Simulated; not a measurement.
The francium ion Fr+, configuration [Rn]. All-electron calculation, scalar-relativistic Kohn-Sham, LDA (Slater exchange, Perdew-Wang correlation), spin-polarised, spherical densities, finite nucleus; Fermi nuclear charge, rms radius 5.6951 fm. Program: a radial shooting solver on a logarithmic mesh with Libxc functionals.

Local quantities along the radius. ELF = 1/(1 + alpha^2) is the electron localisation function; alpha = (tau - tau_W)/tau_unif compares the Pauli kinetic energy density with that of the uniform gas (summed over spins); s = |grad rho|/(2 (3 pi^2)^(1/3) rho^(4/3)) is the reduced gradient. tau is taken from the large components.

| r (bohr) | ELF | alpha | s |
|---|---|---|---|
| 0.0009005 | 1.000 | 0.02109 | 0.9714 |
| 0.001048 | 1.000 | 0.02222 | 0.9006 |
| 0.00122 | 0.999 | 0.02360 | 0.8397 |
| 0.001409 | 0.999 | 0.02521 | 0.7903 |
| 0.001641 | 0.999 | 0.02732 | 0.7463 |
| 0.00191 | 0.999 | 0.02998 | 0.7100 |
| 0.002224 | 0.999 | 0.03335 | 0.6808 |
| 0.002568 | 0.999 | 0.03743 | 0.6593 |
| 0.00299 | 0.998 | 0.04303 | 0.6429 |
| 0.003481 | 0.997 | 0.05047 | 0.6327 |
| 0.00402 | 0.996 | 0.05993 | 0.6287 |
| 0.004679 | 0.995 | 0.07366 | 0.6303 |
| 0.005448 | 0.991 | 0.09315 | 0.6380 |
| 0.006342 | 0.985 | 0.1215 | 0.6517 |
| 0.007324 | 0.975 | 0.1612 | 0.6697 |
| 0.008527 | 0.952 | 0.2247 | 0.6928 |
| 0.009926 | 0.905 | 0.3232 | 0.7169 |
| 0.01156 | 0.816 | 0.4755 | 0.7353 |
| 0.01335 | 0.680 | 0.6867 | 0.7366 |
| 0.01554 | 0.511 | 0.9777 | 0.7040 |
| 0.01809 | 0.383 | 1.269 | 0.6220 |
| 0.02106 | 0.335 | 1.409 | 0.4982 |
| 0.02432 | 0.367 | 1.313 | 0.3798 |
| 0.02831 | 0.474 | 1.053 | 0.2996 |
| 0.03296 | 0.610 | 0.7995 | 0.2816 |
| 0.03806 | 0.706 | 0.6452 | 0.3096 |
| 0.04431 | 0.743 | 0.5884 | 0.3665 |
| 0.05158 | 0.704 | 0.6483 | 0.4310 |
| 0.06005 | 0.580 | 0.8512 | 0.4737 |
| 0.06935 | 0.428 | 1.157 | 0.4527 |
| 0.08074 | 0.350 | 1.363 | 0.3452 |
| 0.09399 | 0.416 | 1.186 | 0.2313 |
| 0.1094 | 0.575 | 0.8591 | 0.2100 |
| 0.1264 | 0.689 | 0.6714 | 0.2706 |
| 0.1471 | 0.697 | 0.6601 | 0.3747 |
| 0.1713 | 0.556 | 0.8934 | 0.4653 |
| 0.1978 | 0.353 | 1.353 | 0.4407 |
| 0.2303 | 0.308 | 1.499 | 0.2585 |
| 0.2681 | 0.484 | 1.033 | 0.1531 |
| 0.3121 | 0.671 | 0.7006 | 0.2106 |
| 0.3604 | 0.717 | 0.6282 | 0.3286 |
| 0.4195 | 0.637 | 0.7544 | 0.4679 |
| 0.4884 | 0.445 | 1.117 | 0.5589 |
| 0.5686 | 0.317 | 1.467 | 0.4933 |
| 0.6567 | 0.398 | 1.231 | 0.3629 |
| 0.7645 | 0.593 | 0.8285 | 0.3553 |
| 0.89 | 0.661 | 0.7161 | 0.4573 |
| 1.036 | 0.576 | 0.8573 | 0.5833 |
| 1.197 | 0.432 | 1.147 | 0.6563 |
| 1.393 | 0.357 | 1.341 | 0.6316 |
| 1.622 | 0.441 | 1.126 | 0.5742 |
| 1.873 | 0.611 | 0.7986 | 0.6011 |
| 2.18 | 0.733 | 0.6031 | 0.7390 |
| 2.538 | 0.751 | 0.5755 | 0.9848 |
| 2.955 | 0.677 | 0.6909 | 1.376 |
| 3.412 | 0.514 | 0.9724 | 1.974 |
| 3.973 | 0.274 | 1.627 | 3.059 |
| 4.625 | 0.089 | 3.193 | 5.088 |
| 5.384 | 0.018 | 7.471 | 9.189 |
| 6.218 | 0.002 | 20.12 | 17.57 |
| 7.239 | 0.000 | 71.55 | 38.78 |

On this mesh the ELF has minima near r = 0.021, 0.081, 0.23, 0.57, 1.4 bohr, which separate the shells, and maxima near 0.044 (0.74), 0.15 (0.70), 0.36 (0.72), 0.89 (0.66), 2.5 (0.75).

Self-consistent cycle (total energy in hartree, residual of the potential): 1: -24227.57180, 1e+01; 2: -24235.02627, 6e+00; 3: -24236.02220, 8e-01; 4: -24235.77001, 2e-01; 5: -24235.77748, 4e-02; 6: -24235.78282, 1e-02; 7: -24235.78294, 5e-03; 8: -24235.78293, 9e-04; 9: -24235.78293, 2e-05; 10: -24235.78293, 1e-05; 11: -24235.78293, 2e-06; 12: -24235.78293, 4e-08; 13: -24235.78293, 5e-09.

The run behind this took 0.31 s (wall time) on one thread (processor not recorded).
